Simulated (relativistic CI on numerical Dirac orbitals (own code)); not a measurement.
## Ra XLIV: q coefficients and field-shift factors

Method of calculation: Dirac-Coulomb-Breit CI, KLI orbitals optimised for each configuration, derivatives by finite differences, unscaled Slater integrals, QED left out (own radial code, finite nucleus).

Configurations in the expansion (outside the closed core [Ar] 3d10): 4s2 4p6 4d9, 4s2 4p6 4d8 4f, 4s2 4p5 4d10, 4s 4p6 4d10, 4s2 4p5 4d9 4f, 4s 4p6 4d9 4f, 4s2 4p6 4d8 5s, 4s2 4p4 4d10 4f. Levels of other configurations are missing.

With x = (α/α₀)² − 1 an excitation energy changes as ω = ω₀ + qx; K = 2q/ω₀ is the relative enhancement. Terms are leading LS components, so labels can repeat. The field-shift factor is F = δν/δ⟨r²⟩ for the transition from the lowest level.

Lowest level 4s2 4p6 4d9 2D_5/2.

```tsv
Level	ω₀ (cm⁻¹)	q (cm⁻¹)	K	F (GHz/fm²)
4s2 4p6 4d9 2D_3/2	348050	357200	2.05	20.2
4s2 4p6 4d8 4f 2F°_5/2	2089636	11190	0.0107	61.1
4s2 4p6 4d8 4f 4P°_3/2	2093292	87960	0.084	58.5
4s2 4p6 4d8 4f 4F°_7/2	2107020	19970	0.019	62
4s2 4p6 4d8 4f 2I°_13/2	2135691	6645	0.00622	62.1
4s2 4p6 4d8 4f 2F°_5/2	2139868	22220	0.0208	61.8
4s2 4p6 4d8 4f 4G°_9/2	2141558	17960	0.0168	62.6
4s2 4p6 4d8 4f 4H°_11/2	2157598	14250	0.0132	62.4
4s2 4p5 4d10 2P°_3/2	2162776	281200	0.26	55.5
4s2 4p6 4d8 4f 2G°_7/2	2175337	21560	0.0198	61.3
4s2 4p6 4d8 4f 2D°_3/2	2181781	21720	0.0199	62.4
4s2 4p6 4d8 4f 2H°_9/2	2203075	21690	0.0197	63.1
4s2 4p6 4d8 4f 4I°_15/2	2209249	97130	0.0879	69
4s2 4p6 4d8 4f 2P°_1/2	2210297	61230	0.0554	66
4s2 4p6 4d8 4f 2P°_1/2	2212149	54460	0.0492	64.4
4s2 4p6 4d8 4f 2G°_9/2	2217504	91400	0.0824	67.9
4s2 4p6 4d8 4f 4H°_13/2	2231476	100700	0.0903	68.8
4s2 4p6 4d8 4f 2F°_7/2	2250522	101400	0.0901	67.5
4s2 4p6 4d8 4f 2H°_11/2	2256083	98770	0.0876	69.3
4s2 4p6 4d8 4f 2F°_5/2	2265567	40160	0.0355	65.2
4s2 4p6 4d8 4f 2G°_9/2	2294318	103500	0.0902	68.7
4s2 4p6 4d8 4f 4G°_11/2	2317454	104400	0.0901	70.5
4s2 4p6 4d8 4f 2D°_5/2	2321386	90620	0.0781	68.3
```

At this charge energies of transitions that change n are usually good to better than 1 %, and those within a shell (Δn = 0) to a few per cent.
